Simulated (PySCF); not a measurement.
**From a computed spectrum to the compound**

A species of 9 atoms with charge 2 has these harmonic modes (PBE0, small Gaussian bases with core potentials, PySCF 2.14.0):

| cm⁻¹ | km/mol | symmetry |
| --- | --- | --- |
| 167 | 35.8 | b1 |
| 262 | 0.0 | a2 |
| 317 | 11.1 | a1 |
| 411 | 15.3 | b2 |
| 423 | 57.5 | b1 |
| 497 | 28.2 | b2 |
| 577 | 57.5 | a1 |
| 841 | 15.4 | b1 |
| 903 | 7.9 | a1 |
| 1032 | 3.4 | b1 |
| 1048 | 0.0 | a2 |
| 1064 | 36.0 | a1 |
| 1130 | 21.5 | b2 |
| 1246 | 173.1 | b2 |
| 1362 | 299.2 | a1 |
| 1406 | 8.0 | b2 |
| 1574 | 373.9 | b2 |
| 1609 | 262.0 | a1 |
| 3184 | 0.8 | a1 |
| 3185 | 35.8 | b2 |
| 3244 | 64.2 | a1 |

Question: Which species is it, and in which structure?

Answer: [Y(mal)]2+ (singlet):
```xyz
9

Y     0.0000    0.0000   -1.0745
O     1.2969    0.0000    0.4757
O    -1.2969    0.0000    0.4757
C     1.2164    0.0000    1.7761
C    -1.2164    0.0000    1.7761
C     0.0000    0.0000    2.4536
H     2.1764    0.0000    2.3150
H    -2.1764    0.0000    2.3150
H     0.0000    0.0000    3.5465
```
Ideal gas at 298.15 K and 1 bar: S = 320.2 J/(mol K), Cp = 88.9 J/(mol K), H − H(0 K) = 17.1 kJ/mol (rigid rotor, harmonic modes, spin degeneracy alone). 
 Other answers can fit too; this one was computed.

Run time: the PySCF run behind this (9 atoms in its input) needed 1.9 min (wall time) on 2 threads of Intel Xeon Platinum 8488C (Sapphire Rapids). The host was shared with other jobs, which can slow a run.
